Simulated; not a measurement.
The numbers below are computed, except where a source is named.
Exchange energies: the exact (Fock) value of the Kohn-Sham orbitals and density-functional approximations, as 100 (|E| - |E exact|)/|E exact|, negative where the magnitude is too small. Species: Yb2+ [Xe] 4f14; Ba+ [Xe] 6s1; Ac2+ [Rn] 7s1; Rb [Kr] 5s1; Mo35+ [He] 2s2 2p3. Code: a radial shooting solver on a logarithmic mesh with Libxc functionals. Model: non-relativistic Kohn-Sham, PBE, spin-polarised, spherical densities, point nucleus. Every spin shell is full or empty, so the densities are truly spherical. Functionals are evaluated on that one density, not self-consistently.

functional           Yb2+       Ba+      Ac2+        Rb     Mo35+
exact (hartree)  -275.590  -188.965  -408.069  -97.8067  -51.5995
LDA                 -3.81     -4.65     -3.67     -5.47     -9.52
B88                 +0.33     +0.02     +0.02     +0.06     -0.30
PBE                 -0.09     -0.42     -0.38     -0.41     -1.01
PBEsol              -1.65     -2.19     -1.77     -2.50     -4.23
revPBE              +0.01     -0.30     -0.30     -0.24     -0.31
PW86                -0.07     -0.24     -0.46     +0.02     +0.09
AM05                -3.58     -4.36     -3.50     -5.04     -7.94
SOGGA               -1.66     -2.20     -1.77     -2.52     -4.32
G96                 +0.72     +0.36     +0.43     +0.33     -0.10
EV93                -0.20     -0.38     -0.59     -0.05     +1.83
revTPSS             -0.66     -0.94     -0.94     -0.82     -0.54
SCAN                +0.28     +0.13     0.00     +0.25     +0.01
MS2                 -0.41     -0.62     -0.71     -0.44     -0.08
TASK                -1.77     -2.21     -1.79     -2.42     -2.53

Run times: 5 timed runs behind this took 0.14 to 0.45 s of wall time each (median 0.34 s), on one thread (processor not recorded).
